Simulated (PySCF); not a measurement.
Isomers of C6H8Ge, mass 153.984 u with the commonest isotopes. Theory: PBE0-D3(BJ)/def2-SVP geometry optimisation, gas phase (PySCF 2.14.0). One conformer each, none proved a minimum here; rigid rotors.

Task: Order these by rotational constant C, largest first.
A. Ge(CCH)2Me2, `[CH3][Ge]([CH3])([C]#C)[C]#C`
B. `[CH2:1]=[CH:2][C:3]1=[CH:4][GeH2:5][CH:6]=[CH:7]1` with C1–C2–C3–C4 177°
C. `C#C[C@H]1C=C[CH2][GeH2]1`
D. `c1[c](cccc1)[GeH3]` (phenylgermane)

Result: A (1299 MHz), C (1119 MHz), B (867.8 MHz), D (810.4 MHz).

Task: Order these by rotational constant A, largest first.
A. phenylgermane (`[GeH3][C]1=CC=CC=C1`)
B. `[Ge]([C]#C)([C]#C)([CH3])[CH3]` (Ge(CCH)2Me2)
C. `C#C[C@H]1C=C[CH2][GeH2]1`
D. `C#CC1=C[CH2][GeH2][CH2]1`
E. `[CH2:1]=[CH:2][C:3]1=[CH:4][GeH2:5][CH:6]=[CH:7]1` with C1–C2–C3–C4 177°

Result: E (5526 MHz), A (5332 MHz), D (5008 MHz), C (2761 MHz), B (2126 MHz).

Task: Order these by rotational constant B, smallest first.
A. `[GeH3][C]1=CC=CC=C1` (phenylgermane)
B. `[CH2:1]=[CH:2][C:3]1=[CH:4][GeH2:5][CH:6]=[CH:7]1` with C1–C2–C3–C4 177°
C. `[C](#C)[Ge]([CH3])([C]#C)[CH3]` (Ge(CCH)2Me2)

Result: A (944.5 MHz), B (1016 MHz), C (1558 MHz).

```csv
SMILES,point group,Ia (u·Å²),Ib (u·Å²),Ic (u·Å²),κ,μa (D),μb (D),μc (D)
C#[C][Ge]([CH3])([CH3])[C]#C,–,237.70,324.46,389.02,-0.37,0.01,0.80,0.00
C=CC1=[CH][GeH2][CH]=C1,near Cs,91.45,497.35,582.37,-0.94,0.40,0.11,0.00
C#C[C@H]1C=C[CH2][GeH2]1,C1,183.03,319.15,451.64,-0.43,1.08,0.33,0.03
[GeH3][c]1ccccc1,near Cs,94.78,535.08,623.58,-0.94,0.75,0.01,0.00
C#CC1=C[CH2][GeH2][CH2]1,Cs,100.91,499.81,588.07,-0.93,0.48,0.27,0.00
C#[C][Ge@H]([CH3])[C]#CC,C1,184.92,496.65,622.91,-0.79,0.99,0.29,0.62
```

Timing: 6 timed runs behind this (PBE0-D3(BJ)/def2-SVP geometry optimisation; inputs of 15 atoms) needed 71 s to 2.5 min of wall time each (median 88 s), on one thread of various Arm Neoverse and Intel Xeon processors (where recorded). Some hosts were shared with other jobs.
